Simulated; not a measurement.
Total energies of WCp2(C2H2) (C12H12W) from the program at ωB97X-V/def2-TZVP, gas phase (1 Eh = 27.2114 eV = 2625.5 kJ/mol). The reference geometry is relaxed at PBE-D4/def2-SVP.

```tsv
state	geometry	energy (Eh)
charge 0 singlet	reference	-531.57322
charge 1 doublet	reference	-531.35913
charge -1 doublet	reference	-531.50278
charge 0 triplet	relaxed at PBE-D4/def2-SVP	-531.51412
free W atom (quintet)	–	-66.86818
free C atom (triplet)	–	-37.84659
free H atom (doublet)	–	-0.50049
```

In the def2 sets W takes a core potential; there is no spin–orbit coupling. Single mean-field runs in def2-TZVP are fitted with def2-universal-jkfit.

Question: Work out the vertical ionisation energy to the doublet.

Answer: E(charge 1 doublet) − E(charge 0 singlet) = -531.35913 − (-531.57322) = 0.21409 Eh = 5.83 eV. For comparison, −ε of the highest occupied level is 6.70 eV at this level, 0.87 eV more.

Question: Work out the vertical electron affinity, to the doublet.

Answer: E(charge 0 singlet) − E(charge -1 doublet) = -531.57322 − (-531.50278) = -0.07044 Eh = -1.92 eV; negative, so the extra electron isn't bound. The basis lacks diffuse functions, which makes affinities too small.

Question: Give the fundamental gap IE − EA, the Mulliken electronegativity (IE + EA)/2 and the hardness (IE − EA)/2.

Answer: From the values in Eh: IE − EA = 0.21409 − (-0.07044) = 0.28453 Eh = 7.74 eV; (IE + EA)/2 = 1.95 eV; (IE − EA)/2 = 3.87 eV. The HOMO–LUMO gap of the same run is 8.92 eV, 1.18 eV larger than the fundamental gap.

Question: Which of the charge 0 states is lowest, and how far above it are the others?

Answer: The singlet. triplet: -531.51412 − (-531.57322) = 0.05910 Eh = 155.2 kJ/mol. A quintet, which d4 allows, wasn't run and may lie lower.

Question: What is the binding energy per atom against free atoms?

Answer: Atoms: 1 × (-66.86818) + 12 × (-37.84659) + 12 × (-0.50049) = -527.03314 Eh. Binding: -527.03314 − (-531.57322) = 4.54008 Eh = 123.54 eV, or 4.94 eV for each of 25 atoms (no zero-point energy, no counterpoise term).

At ωB97X-V/def2-TZVP the highest occupied level of the charge -1 doublet lies above zero (up to 1.55 eV). By energy differences it is unbound by 1.92 eV (vertical, against the charge 0 singlet, at ωB97X-V/def2-TZVP) and held by the finite basis.

Timing: 4 timed runs behind this (wB97X-V/def2-TZVP single point; inputs of 25 atoms) took 4.5 to 12 s of wall time each, on one NVIDIA H100 GPU, with 2 threads of AMD EPYC 7R13. Launch command: `dft run in.yaml --threads 2 --pin off --events-out ev --progress --plain --max-ram 31744MiB --backend cuda --devices 0, --max-vram 18GiB`. The hosts and some GPUs were shared, and the program was a development build.
